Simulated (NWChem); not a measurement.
System: GaH3OF2; SMILES of its parts O.[F][GaH][F]

```xyz
7

Ga    -0.2901     0.0004    -0.3370
H     -0.7770     0.0012    -1.8108
F     -0.3092    -1.4607     0.6788
F     -0.3044     1.4616     0.6788
O      1.8216    -0.0031    -0.0976
H      1.8612    -0.7824     0.4927
H      1.8638     0.7760     0.4927
```
Atoms are numbered in this order, from 1.

Program: NWChem. Pople sets run with spherical d functions. Structure relaxed at the B3LYP/6-31G* (spherical d) level. B3LYP is NWChem's, with the RPA form of VWN correlation. Field at 589 nm.

```
level              isotropic polarisability (bohr³)  anisotropy (bohr³)
-----------------  --------------------------------  ------------------
B3LYP/6-31G*                                   28.7                 6.0
B3LYP/def2-SVP                                 28.2                 6.5
B3LYP/def2-SVPD                                36.5                 5.2
B3LYP/aug-cc-pVDZ                              36.6                 5.3
```
